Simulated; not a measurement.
The numbers below are computed, except where a source is named.
Se III, 32 electrons, occupied as [Ar] 3d10 4s2 4p2. Code: a radial shooting solver on a logarithmic mesh with Libxc functionals. Model: scalar-relativistic Kohn-Sham, BLYP, spin-unpolarised, spherical densities, finite nucleus; Fermi nuclear charge, rms radius 4.14 fm.

Local quantities along the radius. ELF = 1/(1 + alpha^2) is the electron localisation function; alpha = (tau - tau_W)/tau_unif compares the Pauli kinetic energy density with that of the uniform gas; 4 pi r^2 rho is in e/bohr; -r V(r) is the screened charge that the Kohn-Sham potential presents (atomic units); r v_xc is r times the local exchange-correlation potential (hartree bohr). tau is taken from the large components.

r (bohr)    ELF    alpha  4 pi r^2 rho  -r V(r)   r v_xc
0.00329   1.000  0.02040         3.434    33.57  -0.1361
0.004283  1.000  0.02201         5.352    33.43  -0.1608
0.005622  0.999  0.02467         8.276    33.24  -0.1924
0.007321  0.999  0.02876         12.30    32.99  -0.2296
0.009533  0.999  0.03533         17.65    32.68  -0.2735
0.01251   0.998  0.04682         24.43    32.26  -0.3247
0.01629   0.996  0.06702         31.60    31.75  -0.3783
0.02122   0.989   0.1066         37.96    31.10  -0.4317
0.02785   0.963   0.1956         41.73    30.27  -0.4805
0.03626   0.862   0.3995         41.28    29.29  -0.5152
0.04722   0.579   0.8526         37.55    28.11  -0.5355
0.06198   0.316    1.472         34.37    26.64  -0.5522
0.0807    0.347    1.371         36.74    25.00  -0.6090
0.1051    0.607   0.8048         44.44    23.16  -0.7392
0.1379    0.783   0.5270         49.67    21.00  -0.8492
0.1796    0.733   0.6033         43.86    18.70  -0.8782
0.2339    0.390    1.251         31.53    16.24  -0.8381
0.307     0.261    1.681         26.35    13.61  -0.8357
0.3997    0.581   0.8492         31.06    11.14   -1.034
0.5205    0.770   0.5471         32.04    8.770   -1.149
0.6832    0.718   0.6268         22.39    6.726   -1.104
0.8896    0.429    1.153         11.15    5.257  -0.9514
1.158     0.201    1.996         5.303    4.228  -0.8236
1.52      0.406    1.210         3.442    3.537  -0.8073
1.98      0.701   0.6527         2.244    3.071  -0.7737
2.578     0.607   0.8050        0.9875    2.734  -0.6495
3.384     0.214    1.915        0.2418    2.537  -0.5233
4.406     0.020    6.977       0.03147    2.386  -0.3845
5.737     0.001    42.47      0.001733    2.206  -0.2063

On this mesh the ELF has minima near r = 0.070, 0.27, 1.2 bohr, which separate the shells, and maxima near 0.16 (0.79), 0.60 (0.77), 2.0 (0.70).

Cost: the calculation behind this needed 0.09 s on one thread of Arm Neoverse V2. The host was shared with other jobs, which can slow a run.
